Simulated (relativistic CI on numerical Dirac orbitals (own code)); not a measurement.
## Sensitivity of the levels of At LXXII to α and to the nuclear radius

Computed by Dirac-Coulomb-Breit CI, separate exchange-only KLI orbitals for each configuration, derivatives by finite differences, unscaled Slater integrals, QED left out (own radial code, finite nucleus).

CI space (outside the closed core [Ne]): 3s2.3p2, 3s2.3p.3d, 3s.3p3, 3s2.3d2, 3p4, 3s.3p2.3d, 3p2.3d2, 3s.3p.3d2. Levels of other configurations are missing.

With x = (α/α₀)² − 1 an excitation energy changes as ω = ω₀ + qx; K = 2q/ω₀ is the relative enhancement. Terms are leading LS components, so labels can repeat. The field-shift factor is F = δν/δ⟨r²⟩ for the transition from the lowest level.

Lowest level 3s2.3p2 3P_0.

```csv
Level,ω₀ (cm⁻¹),q (cm⁻¹),F (GHz/fm²)
3s2.3p2 3P_1,5563610,7.48e+06,-2170
3s2.3p2 1D_2,5651731,7.471e+06,-2180
3s.3p3 3P°_2,7350663,8.07e+06,-23300
3s.3p3 3D°_1,7596191,7.961e+06,-18200
3s2.3p.3d 3F°_2,7704085,7.612e+06,-2320
3s2.3p.3d 3D°_1,8183648,7.83e+06,-7780
3s2.3p.3d 3P°_2,9140651,8.936e+06,-2380
3s2.3p.3d 3F°_3,9158528,8.948e+06,-2050
3s.3p2.3d 3D_1,9523605,8.233e+06,-23700
3s.3p2.3d 3D_2,9597732,8.247e+06,-23800
3s.3p2.3d 3D_3,10917344,9.551e+06,-23700
3s.3p2.3d 3F_2,11055349,9.586e+06,-23800
3s2.3p2 3P_2,11289268,1.498e+07,-4580
```

At this charge energies of transitions that change n are usually good to better than 1 %, and those within a shell (Δn = 0) to a few per cent.

(1) Which transition from the lowest level has the largest |K|?

Results:

(1) 3s2.3p2 3P_1 at 5563610 cm⁻¹, K = 2.69.
